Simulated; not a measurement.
Mg2+, configuration [Ne] (the NIST ground configuration). Calculated with a radial shooting solver on a logarithmic mesh with Libxc functionals: Dirac Kohn-Sham, BLYP, spin-unpolarised, spherical densities, point nucleus.

Normalised radial functions P(r) = r R(r) (large component), r in bohr:

| r | 2s1/2 |
|---|---|
| 0.01047 | 0.1898 |
| 0.01279 | 0.2250 |
| 0.01575 | 0.2668 |
| 0.01923 | 0.3117 |
| 0.02368 | 0.3624 |
| 0.02892 | 0.4134 |
| 0.03561 | 0.4658 |
| 0.04349 | 0.5114 |
| 0.05355 | 0.5473 |
| 0.06541 | 0.5624 |
| 0.08053 | 0.5474 |
| 0.09836 | 0.4920 |
| 0.1211 | 0.3807 |
| 0.1479 | 0.2145 |
| 0.1821 | -0.0201 |
| 0.2224 | -0.2941 |
| 0.2739 | -0.6032 |
| 0.3345 | -0.8852 |
| 0.4118 | -1.1135 |
| 0.503 | -1.2280 |
| 0.6193 | -1.2134 |
| 0.7564 | -1.0775 |
| 0.9314 | -0.8472 |
| 1.138 | -0.5945 |
| 1.401 | -0.3555 |
| 1.711 | -0.1843 |
| 2.106 | -0.0762 |
| 2.572 | -0.0257 |

2s1/2: eigenvalue -99.818 eV, 1 radial node at r = 0.179 bohr, <r> = 0.695 bohr, 90 % of the charge inside 1.11 bohr.

The calculation behind this needed 0.04 s (wall time) on one thread (processor not recorded).
